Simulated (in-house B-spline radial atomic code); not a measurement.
Inner levels of thorium as electrons are removed. A shift is the extra binding of the orbital against the neutral atom ([Rn] 6d3/2(2) 7s2). The density at the nucleus is averaged over the nuclear charge. Computed with a radial B-spline atomic code at the basis-set limit: Dirac-Hartree-Fock, jj configuration that fills j = l - 1/2 first, finite nuclei.

A number in brackets counts the electrons of a j subshell.

```
  ion                configuration  shift of 3p1/2 (eV)  shift of 2p1/2 (eV)  shift of 1s1/2 (eV)  radius of 3p1/2 (bohr)  radius of 2p1/2 (bohr)  radius of 1s1/2 (bohr)  Σ<r²> (bohr²)  change of density at nucleus (bohr⁻³)
Th30+               [Kr] 4d10 4f14               834.96               863.72               879.65                 0.14283                0.047504                0.014103         5.0791                               -10671.2
Th31+  [Kr] 4d10 4f5/2(6) 4f7/2(7)               904.83               932.17               947.08                 0.14281                0.047506                0.014103         4.8584                               -10305.2
Th32+  [Kr] 4d10 4f5/2(6) 4f7/2(6)               976.17              1002.12              1015.95                 0.14278                0.047508                0.014103         4.6469                               -9920.94
Th33+  [Kr] 4d10 4f5/2(6) 4f7/2(5)              1048.98              1073.56              1086.28                 0.14276                 0.04751                0.014104          4.444                               -9518.22
Th34+  [Kr] 4d10 4f5/2(6) 4f7/2(4)              1123.24              1146.48              1158.04                 0.14273                0.047512                0.014104         4.2491                               -9097.26
Th35+  [Kr] 4d10 4f5/2(6) 4f7/2(3)              1198.94              1220.88              1231.24                  0.1427                0.047514                0.014104         4.0618                               -8658.24
Th36+  [Kr] 4d10 4f5/2(6) 4f7/2(2)              1276.07              1296.75              1305.87                 0.14266                0.047516                0.014104         3.8817                                -8200.8
Th37+  [Kr] 4d10 4f5/2(6) 4f7/2(1)              1354.62              1374.09              1381.93                 0.14262                0.047519                0.014104         3.7082                               -7725.35
Th38+           [Kr] 4d10 4f5/2(6)              1434.57              1452.89               1459.4                 0.14258                0.047521                0.014104         3.5411                               -7231.48
Th39+           [Kr] 4d10 4f5/2(5)                    ?                    ?                    ?                       ?                       ?                       ?              ?                                      ?
Th40+           [Kr] 4d10 4f5/2(4)              1597.74              1616.95              1620.71                 0.14242                0.047525                0.014104         3.2294                               -6144.98
Th41+           [Kr] 4d10 4f5/2(3)                    ?                    ?                    ?                       ?                       ?                       ?              ?                                      ?
Th42+           [Kr] 4d10 4f5/2(2)              1766.21               1786.9              1787.75                 0.14224                0.047529                0.014104         2.9388                                -4983.8
Th43+           [Kr] 4d10 4f5/2(1)              1852.42              1874.06              1873.41                 0.14215                0.047531                0.014104         2.8008                               -4375.38
Th44+                    [Kr] 4d10              1939.92              1962.69              1960.49                 0.14205                0.047533                0.014104         2.6673                               -3748.05
Th45+       [Kr] 4d3/2(4) 4d5/2(5)              2025.09              2056.28              2054.08                 0.14194                0.047529                0.014104          2.519                                  -2939
Th46+       [Kr] 4d3/2(4) 4d5/2(4)                    ?                    ?                    ?                       ?                       ?                       ?              ?                                      ?
Th47+       [Kr] 4d3/2(4) 4d5/2(3)              2198.14              2246.95              2244.84                 0.14171                0.047521                0.014104         2.2321                               -1271.92
```

Question: Fill in the row of Th39+.

Answer: shift of 3p1/2 (eV): 1515.48; shift of 2p1/2 (eV): 1534.18; shift of 1s1/2 (eV): 1539.34; radius of 3p1/2 (bohr): 0.1425; radius of 2p1/2 (bohr): 0.047523; radius of 1s1/2 (bohr): 0.014104; Σ<r²> (bohr²): 3.3825; change of density at nucleus (bohr⁻³): -6697.56.

Question: Fill in the row of Th41+.

Answer: shift of 3p1/2 (eV): 1681.32; shift of 2p1/2 (eV): 1701.19; shift of 1s1/2 (eV): 1703.52; radius of 3p1/2 (bohr): 0.14233; radius of 2p1/2 (bohr): 0.047527; radius of 1s1/2 (bohr): 0.014104; Σ<r²> (bohr²): 3.0816; change of density at nucleus (bohr⁻³): -5573.73.

Question: Fill in the row of Th46+.

Answer: shift of 3p1/2 (eV): 2111.16; shift of 2p1/2 (eV): 2151.03; shift of 1s1/2 (eV): 2148.87; radius of 3p1/2 (bohr): 0.14183; radius of 2p1/2 (bohr): 0.047525; radius of 1s1/2 (bohr): 0.014104; Σ<r²> (bohr²): 2.3739; change of density at nucleus (bohr⁻³): -2113.56.

Cost: 19 timed runs behind this took 0.4 to 1.6 s of wall time each (median 0.75 s), on one thread (processor not recorded).
